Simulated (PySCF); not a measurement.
Two structures of CH$_{5}$BF$_{2}$O, singlet, reached by relaxing down either side of one saddle point (PBE0-D4/def2-TZVP). Energies are electronic, without zero-point energy. PySCF 2.14 with density fitting (its default auxiliary sets; JK sets also for MP2 and CCSD(T)); basis: def2-TZVPP and def2-QZVPP; cores frozen in the correlated methods. Extrapolation: Hartree–Fock as exp(−7.88 √X), correlation as X^−2.97. First:

B1  (-0.632, -0.259, -1.242)
H2  (-0.150, -0.040, -2.326)
F3  (-1.736, 0.444, -0.886)
F4  (-0.657, -1.566, -0.846)
H5  (1.398, 0.005, -0.436)
O6  (0.557, 0.420, -0.213)
C7  (0.301, 0.300, 1.198)
H8  (-0.650, 0.794, 1.373)
H9  (1.095, 0.808, 1.743)
H10  (0.234, -0.750, 1.485)
(Å)

Second:

```tsv
atom	x (Å)	y (Å)	z (Å)
B1	-1.0287	0.2533	-0.5747
H2	1.1885	-0.5783	-2.4044
F3	-1.5037	1.0360	-1.5257
F4	-1.3476	-1.0356	-0.6111
H5	1.5634	-0.1699	-1.9041
O6	-0.2583	0.7795	0.3861
C7	0.2623	-0.0193	1.4360
H8	-0.4859	-0.1435	2.2221
H9	1.1260	0.5023	1.8464
H10	0.5695	-1.0034	1.0765
```

Which bonds change from the first to the second?

BHF₂ ([F][BH][F]) + CH₄O ([CH3][OH]) → CH₃BF₂O ([CH3][O][B]([F])[F]) + H₂; bonds formed: H2–H5; dative contacts that become bonds: B1–O6; bonds broken: B1–H2, H5–O6.

Give the saddle point's structure and its height above each. (An estimate is asked for; the value comes from the calculation.)

Computed: 1.346 eV above the first and 2.046 eV above the second (CCSD(T) at an estimated basis limit (MP2 extrapolated from triple and quadruple zeta, plus CCSD(T) − MP2 in triple zeta)).
```csv
atom,x (Å),y (Å),z (Å)
B1,-0.7108,0.0516,-0.9882
H2,0.3568,-0.1643,-1.8649
F3,-1.5396,0.9380,-1.5483
F4,-1.2122,-1.1418,-0.6260
H5,0.7266,0.2635,-0.9860
O6,0.2085,0.6871,0.0553
C7,0.4892,-0.0292,1.2566
H8,-0.3894,-0.0067,1.9009
H9,1.3197,0.4713,1.7519
H10,0.7512,-1.0695,1.0488
```

No T1 diagnostic of these runs exceeds 0.013. The end structure is not quite a true minimum (one mode of 27i cm⁻¹).

The step is the kind of ligand exchange by which a precursor binds to a hydroxyl group, or is hydrolysed, in atomic layer deposition of oxides.

Labels in which every atom is bracketed show which atoms are joined, not bond orders.

For scale, one of the runs: CCSD(T)/def2-TZVPP, 225 basis functions, launched by `OMP_NUM_THREADS=4 python run.py`. Time: 25 min of wall clock on 4 CPU threads of an AMD EPYC; the host was shared. Peak host memory: 4.8 GiB.
